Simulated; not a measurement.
Reaction (formal exchange of groups at the Si–B bond): `CB[SiH](O)I` + CH₄ → `C[SiH](O)I` + `BC`

Isolated molecules relaxed with PBE0-D4/def2-TZVP; ΔE leaves out vibrations. CCSD(T)/CBS adds triple-zeta CCSD(T) − MP2 to the extrapolated MP2 energy (def2 sets, frozen cores). This one scheme is used for every species. Functionals use def2-TZVPP. B3LYP here is the variant with VWN-RPA as its local correlation; programs differ in this. def2 core potentials past Kr. For I outer-core shells are correlated without core-valence functions, which leaves a few kJ/mol of doubt a bond. Each species was taken in one conformer, which may not be the lowest.

`CB[SiH](O)I`:

Cartesian coordinates in Å:
```
C 1.421 -0.762 -0.686
B -0.092 -0.460 -0.856
Si -1.102 0.694 0.396
O -0.187 1.703 1.309
I -1.771 -1.349 1.657
H 1.693 -1.792 -0.927
H 1.857 -0.473 0.271
H 1.908 -0.139 -1.456
H -0.728 -0.978 -1.731
H -2.382 1.349 0.022
H -0.618 2.207 2.001
```

CH₄:

Cartesian coordinates in Å:
```
C 0.000 0.000 0.000
H -0.022 -1.012 -0.404
H 1.018 0.386 -0.044
H -0.339 -0.015 1.036
H -0.657 0.640 -0.588
```

`C[SiH](O)I`:

Z-matrix (Å, degrees):
```
C
Si 1 1.854
H 1 1.092 2 110.3
H 1 1.094 2 109.8 3 119.7
H 1 1.092 2 111.2 3 -120.0
O 2 1.638 1 113.4 3 -177.4
I 2 2.460 1 107.8 3 61.1
H 2 1.478 1 112.6 3 -57.5
H 6 0.959 2 118.4 1 -72.2
```

`BC`:

Z-matrix (Å, degrees):
```
C
B 1 1.548
H 1 1.091 2 115.2
H 1 1.105 2 103.3 3 -114.8
H 1 1.091 2 115.2 3 130.4
H 2 1.199 1 120.9 3 -157.0
H 2 1.199 1 120.9 3 26.7
```

```
             level  ΔE (kcal/mol)  difference from CCSD(T)/CBS
            PBE-D4            1.5                          4.1
         r2SCAN-D4           -1.0                          1.6
           PBE0-D4           -0.5                          2.1
          B3LYP-D4           -1.3                          1.3
           ωB97X-V           -3.1                         -0.5
           ωB97M-V           -3.7                         -1.1
            B2PLYP           -3.0                         -0.4
               PBE            0.7                          3.3
            r2SCAN           -1.2                          1.4
              PBE0           -1.2                          1.4
             B3LYP           -2.4                          0.2
     HF/def2-TZVPP           -6.9                         -4.3
    MP2/def2-TZVPP           -3.5                         -0.9
SCS-MP2/def2-TZVPP           -4.0                         -1.4
   CCSD/def2-TZVPP           -3.3                         -0.7
CCSD(T)/def2-TZVPP           -2.4                          0.2
     HF/def2-QZVPP           -7.1                         -4.5
    MP2/def2-QZVPP           -3.7                         -1.1
SCS-MP2/def2-QZVPP           -4.2                         -1.6
      HF/CBS(def2)           -7.2                         -4.6
     MP2/CBS(def2)           -3.7                         -1.1
    CCSD/CBS(def2)           -3.5                         -0.9
       CCSD(T)/CBS           -2.6                            0
```

Largest T1 diagnostic among the species: 0.011.

In def2-TZVPP, CCSD(T) changes the Hartree–Fock value by +4.4 kcal/mol (the triples alone add +0.8 kcal/mol) and MP2 changes it by +3.4 kcal/mol. The D4 term adds +1.2 kcal/mol with B3LYP and +0.7 kcal/mol with PBE0; it sums over pairs of atoms, weighted by their polarisabilities, and B3LYP, whose exchange is more repulsive, gets the larger term.

CCSD(T)/CBS has its own doubt, a few kJ/mol and more with outer-core shells, so smaller differences from it don't rank the levels.

Wall times of runs on species here (5 to 11 atoms): PBE-D4/def2-TZVPP single point (4 runs), 0.3 to 2.5 s each on 2 to 4 threads; B97M-V/def2-TZVPP single point (2 runs), 1 to 3.1 s each on 2 threads; B3LYP-D4/def2-TZVPP single point (4 runs), 0.4 to 4.8 s each on 2 to 4 threads; wB97M-V/def2-TZVPP single point (4 runs), 0.9 to 12 s each on 2 to 4 threads; PBE0-D4/def2-TZVP vibrational analysis (2 runs), 1.7 to 38 s each on 2 threads; CCSD(T)/def2-TZVPP single point (4 runs), 0.55 s to 4.7 min each on 2 to 4 threads. They ran on Arm Neoverse V1 or Arm Neoverse V2 (where recorded). Some hosts were shared, so the times are rough. The program was a development build.
